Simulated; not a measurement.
Stretching the Ga1–H6 bond in GaGeH5 (SMILES [GaH2][GeH3]) (multiplicity 1 held, fragments rigid). Energies count from the point at 1.575 Å.
Geometry at that point (charge 0, multiplicity 1):
| atom | x (Å) | y (Å) | z (Å) |
|---|---|---|---|
| Ga | -1.2304 | -0.0777 | -0.2920 |
| Ge | 1.1573 | 0.0702 | 0.2737 |
| H | 1.9820 | -1.1429 | -0.1997 |
| H | 1.7871 | 1.3290 | -0.3615 |
| H | 1.3593 | 0.1998 | 1.7986 |
| H | -2.2172 | 1.0451 | 0.2026 |
| H | -1.8013 | -1.2698 | -1.1461 |

R- and RO- levels are restricted; in cc, def2 and unpolarised 6-31G sets they are followed outwards from rest. Active spaces are followed from a long bond inwards. Levels need not reach the same state.

Correlated levels freeze the cores. Filled d and f shells under p-block atoms count as core.

The values were computed with an electronic-structure code (Gaussian orbitals). Values without a source in brackets are computed.

R-PBE/cc-pVTZ gives 100.55 kcal/mol for the energy at R = 5.038 Å.

### Question
Predict the shift from PBE, with its sign, for: R-r2SCAN/cc-pVTZ, R-B3LYP/cc-pVTZ, R-wB97X-V/cc-pVTZ, R-MP2/cc-pVTZ, R-CCSD(T)/cc-pVTZ, SC-NEVPT2 on CASSCF(2,2)/cc-pVTZ, FIC-MRCISD+Q on CASSCF(2,2)/cc-pVTZ.

### Answer
R-r2SCAN/cc-pVTZ 9.10; R-B3LYP/cc-pVTZ 9.40; R-wB97X-V/cc-pVTZ 38.70; R-MP2/cc-pVTZ 14.16; R-CCSD(T)/cc-pVTZ -31.94; SC-NEVPT2 on CASSCF(2,2)/cc-pVTZ -22.82; FIC-MRCISD+Q on CASSCF(2,2)/cc-pVTZ -19.43 kcal/mol. 4 of 7 lie above PBE; the widest gap is to R-wB97X-V/cc-pVTZ. At this distance restricted CCSD(T) has broken down and falls below both multireference levels: its value is a failure of the method on a closed-shell reference, not the bond's true energy.

Doubts at one or more of the structures used: a restricted determinant that unrestricted orbitals would lower (R-PBE/cc-pVTZ, R-r2SCAN/cc-pVTZ, R-B3LYP/cc-pVTZ, R-wB97X-V/cc-pVTZ, R-MP2/cc-pVTZ, R-CCSD(T)/cc-pVTZ); other coupled-cluster roots lie near (R-CCSD(T)/cc-pVTZ); T1 above 0.05 (R-CCSD(T)/cc-pVTZ).

The program is a first-principles code.
